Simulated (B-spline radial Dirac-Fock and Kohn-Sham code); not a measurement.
Auger decay of the 4d3/2 hole in Cf⁵⁺

System: californium as Cf⁵⁺, [Rn] 5f7, inside a Watson sphere of charge -5 and radius 2 Å (a model of the Madelung potential; inside it an electron's potential energy is raised by 36.0 eV).

Level of theory: independent-particle radiative and Coulomb Auger rates from relativistic LDA hole-state orbitals, with Dirac-Fock energies; a radial atomic solver. Kinetic energies are configuration averages from the vacuum level; the two-hole energies are estimated from single-hole states.

```
transition  kinetic energy (eV)  width (meV)  share (%)
   N4-N5O7                 2.73         63.3        1.0
   N4-N6O2                46.49          768       12.5
   N4-N7O2                62.09          112        1.8
   N4-N6O3                132.4          884       14.4
   N4-N6O4                254.0          881       14.3
   N4-N6O5                267.0          924       15.0
   N4-N7O4                269.6          931       15.1
   N4-N6P1                348.5          181        2.9
   N4-O1O4                373.5         81.9        1.3
   N4-N6P2                377.4          145        2.4
   N4-N6P3                395.4          151        2.4
   N4-O2O4                455.4         60.3        1.0
   N4-O3O4                537.5          124        2.0
   N4-O4O4                657.9         82.4        1.3
   N4-O4O5                670.5          161        2.6
   N4-O4O7                802.8         67.4        1.1
```

Coster-Kronig rates are the weakest part of this model and often come out 1.5 to 2.5 times too large. The listed channels hold 91 % of the non-radiative rate. Summed by principal shells, of 6.15 eV in all: NNO 78.4 %, NOO 12.3 %, NNP 8.2 %, NOP 1.1 %.

Values without a named source are computed, but for edge energies of neutral atoms, which are taken from tables.
